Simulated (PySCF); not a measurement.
C9H15B.
Atom-mapped SMILES: `[CH2:1]1[B:2]2[CH2:3][C@H:4]3[CH2:5][C@@H:6]1[CH2:7][C@@H:8]([CH2:9]2)[CH2:10]3`

Geometry (PBE0-D3(BJ)/def2-SVP, Å), atoms numbered from 1 in this order:
```
atom  x, y, z in Å
C1    -0.7183   -1.6479   -0.1461
B2     0.4310   -0.8342   -0.8349
C3     0.0071    0.4562   -1.6174
C4    -0.3370    1.3523   -0.3814
C5    -1.4628    0.7084    0.4382
C6    -1.0249   -0.6442    1.0147
C7     0.2239   -0.4500    1.8843
C8     1.3668    0.1823    1.0797
C9     1.8022   -0.7768   -0.0778
C10    0.9045    1.5266    0.5027
H11   -1.6260   -1.7896   -0.7535
H12   -0.4195   -2.6177    0.2817
H13    0.8061    0.9371   -2.2032
H14   -0.8874    0.3518   -2.2512
H15   -0.6698    2.3423   -0.7375
H16   -2.3581    0.5760   -0.1922
H17   -1.7516    1.3838    1.2614
H18   -1.8393   -1.0528    1.6372
H19   -0.0224    0.1959    2.7443
H20    0.5477   -1.4195    2.2984
H21    2.2285    0.3523    1.7476
H22    2.6320   -0.3177   -0.6375
H23    2.1451   -1.7314    0.3510
H24    1.7201    1.9850   -0.0812
H25    0.6752    2.2223    1.3278
```

NICS = −σ at a ghost point: NICS(0) at the centroid of the ring atoms, NICS(1) 1 Å to either side along the normal of their mean plane, zz for the tensor component along that normal. Level: GIAO CAM-B3LYP/pcSseg-1 (PySCF, non-relativistic, gas phase) on the PBE0-D3(BJ)/def2-SVP geometry, one conformer.

Ring bond lengths (Å): C1–B2 1.568, B2–C3 1.568, C3–C4 1.565, C4–C5 1.534, C5–C6 1.534, C6–C1 1.565; C1–B2 1.568, B2–C9 1.567, C9–C8 1.565, C8–C7 1.534, C7–C6 1.534, C6–C1 1.565; B2–C3 1.568, C3–C4 1.565, C4–C10 1.534, C10–C8 1.534, C8–C9 1.565, C9–B2 1.567.

Q: What do the NICS probes read (ppm)?

A: 
| ring | type | NICS(0) | NICS(1), two faces | NICS(1)zz, two faces | rms pucker (Å) | centre to ring atoms, mean (Å) |
| --- | --- | --- | --- | --- | --- | --- |
| C1–B2–C3–C4–C5–C6 | 6-membered ring with B; formal bonds all single | -5.7 | -5.7 / -1.3 | -12.3 / 2.6 | 0.28 | 1.47 |
| C1–B2–C9–C8–C7–C6 | 6-membered ring with B; formal bonds all single | -5.7 | -1.3 / -5.7 | 2.6 / -12.3 | 0.28 | 1.47 |
| B2–C3–C4–C10–C8–C9 | 6-membered ring with B; formal bonds all single | -5.7 | -1.3 / -5.7 | 2.6 / -12.3 | 0.28 | 1.47 |

Q: What can be read from them?

A: 
- C1–B2–C3–C4–C5–C6: mean NICS(1)zz -4.8 ppm, shielded. C1, C3, C4, C5, C6 have four or more neighbours; no verdict on aromaticity is drawn. The two faces differ by 14.9 ppm, so no symmetry operation interchanges them.
- C1–B2–C9–C8–C7–C6: mean NICS(1)zz -4.8 ppm, shielded. C1, C6, C7, C8, C9 have four or more neighbours; no verdict on aromaticity is drawn. The two faces differ by 14.9 ppm, so no symmetry operation interchanges them.
- B2–C3–C4–C10–C8–C9: mean NICS(1)zz -4.8 ppm, shielded. C3, C4, C8, C9, C10 have four or more neighbours, so the value isn't read as a sign of a π ring current. The two faces differ by 14.9 ppm, so no symmetry operation interchanges them.

Q: What field does 14.1 T along the ring normal induce along that normal at the second NICS(1) probe listed for ring C1–B2–C3–C4–C5–C6, 1 Å off the ring?

A: NICSzz × B0 = 2.6 ppm × 14.1 T = 37 μT, along the applied field.

Q: What are the shieldings of the ring atoms and their hydrogens in the same run (means over atoms taken as equivalent)?

A: 
| atoms | environment | σ isotropic (ppm) | principal values of the symmetric part, first atom (ppm) |
| --- | --- | --- | --- |
| C1 (×3) | sp3 carbon bound to boron | 141.0 | 128.1, 137.3, 157.7 |
| B2 | three-coordinate boron | 10.3 | -48.3, -48.2, 127.4 |
| C4 (×3) | sp3 carbon at a ring junction | 135.2 | 124.4, 128.5, 152.8 |
| C5 (×3) | ring CH2 carbon | 141.4 | 137.1, 142.2, 144.9 |
| H11 (×6) | methylene hydrogen | 29.71 | 25.7, 28.4, 35.0 |
| H15 (×3) | methine hydrogen | 28.81 | 25.2, 26.0, 35.3 |
| H16 (×3) | methylene hydrogen | 29.87 | 26.6, 27.4, 35.6 |
| H17 (×3) | methylene hydrogen | 30.01 | 26.8, 27.3, 35.9 |

Q: How do the values depend on the level or the medium?

A: 
```csv
level,"NICS(0), C1–B2–C3–C4–C5–C6","mean NICS(1)zz, C1–B2–C3–C4–C5–C6","NICS(0), C1–B2–C9–C8–C7–C6","mean NICS(1)zz, C1–B2–C9–C8–C7–C6","NICS(0), B2–C3–C4–C10–C8–C9","mean NICS(1)zz, B2–C3–C4–C10–C8–C9"
"CAM-B3LYP/pcSseg-1, gas",-5.7,-4.8,-5.7,-4.8,-5.7,-4.8
"PBE0/pcSseg-1, gas",-5.8,-4.9,-5.8,-4.9,-5.8,-4.9
```

The geometry is the same throughout.

Hardware: one thread of an Arm Neoverse V1, shared host with 32 logical CPUs at a one-minute load of 32. Cost: 87 s wall, 1.4 GiB resident at most. This is the whole shielding run at CAM-B3LYP/pcSseg-1, SCF included.
